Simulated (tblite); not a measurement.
C6H10FO (doublet state).
Numbering: `[CH2:1][C:2](=[O:3])[C@:4]([CH3:5])([F:6])[CH2:7][CH3:8]` (hydrogens: H9, H10 on C1; H11, H12, H13 on C5; H14, H15 on C7; H16, H17, H18 on C8)

Structure optimised with GFN2-xTB, isolated species. This method treats the open shell by occupation alone, without spin polarisation.

(1) Give the optimised bond lengths and angles.

Results:

(1) 
| bond | length (Å) | order |
| --- | --- | --- |
| C1–C2 | 1.409 | single |
| C2=O3 | 1.232 | double |
| C2–C4 | 1.541 | single |
| C4–C5 | 1.526 | single |
| C4–F6 | 1.392 | single |
| C4–C7 | 1.532 | single |
| C7–C8 | 1.525 | single |
| C1–H9 | 1.074 | single |
| C1–H10 | 1.076 | single |
| C5–H11, C5–H12, C5–H13 | 1.087 | single |
| C7–H14 | 1.090 | single |
| C7–H15 | 1.092 | single |
| C8–H16, C8–H17, C8–H18 | 1.088 | single |

Bonds in one row agree within 0.01 Å and their mean is given. Orders are formal, as drawn. A selection of angles:
| angle | degrees |
| --- | --- |
| C2–C1–H9 | 121.5 |
| C2–C1–H10 | 119.0 |
| H9–C1–H10 | 119.1 |
| C1–C2–O3 | 123.8 |
| C1–C2–C4 | 117.8 |
| O3–C2–C4 | 118.4 |
| C2–C4–C5 | 109.0 |
| C2–C4–F6 | 109.6 |
| C2–C4–C7 | 109.6 |
| C5–C4–F6 | 107.8 |
| C5–C4–C7 | 112.4 |
| F6–C4–C7 | 108.5 |
| C4–C5–H11 | 110.1 |
| H11–C5–H12 | 108.8 |
| C4–C7–C8 | 112.2 |
| C4–C7–H14 | 107.6 |
| C4–C7–H15 | 108.3 |
| C8–C7–H14 | 110.2 |
| C8–C7–H15 | 109.7 |
| H14–C7–H15 | 108.7 |
| C7–C8–H16 | 110.4 |
| C7–C8–H18 | 110.7 |
| H16–C8–H17 | 108.6 |
| H17–C8–H18 | 108.5 |

Torsions: C1–C2–C4–C5 126° (anticlinal); C2–C4–C7–C8 59° (synclinal).

C2 (carbon bonded to 2 C and O) is planar (angles 123.8°, 118.4° and 117.8°, sum 359.9°, 0.02 Å off the plane of its three neighbours). C1 (carbon bonded to C and 2 H) is planar (angles 121.5°, 119.1° and 119.0°, sum 359.6°, 0.04 Å off the plane of its three neighbours). The 5 C–C bonds span 1.409 Å (C1–C2, drawn single in one of several resonance forms) to 1.541 Å (C2–C4, drawn single), a spread of 0.132 Å. Of the pairs four or more bonds apart, F6···H9 is among the closest relative to their van der Waals radii: 2.29 Å, 86 % of the sum of Bondi's values.

Point group: C1 (no symmetry element, even within 0.4 Å). Its GFN2-xTB frequencies are all real (lowest 28 cm⁻¹). Torsions: H–C1–C2–O3 -179° and -6°, C1–C2–C4–C5 126°, C2–C4–C7–C8 59°. 3 starts were optimised and ended at 0.00, 0.59 and 1.03 kcal/mol (GFN2-xTB); the lowest of these is shown.

One conformer stands for the species.

All values are computed, not measured.

Wall-clock times with 18 atoms in the input: GFN2-xTB geometry optimisation, 0.54 s; GFN2-xTB harmonic vibrations run, 0.57 s. They ran on one thread of Arm Neoverse V1. The times give a sense of scale, and aren't a controlled comparison. The hosts were shared, so the times are rough.
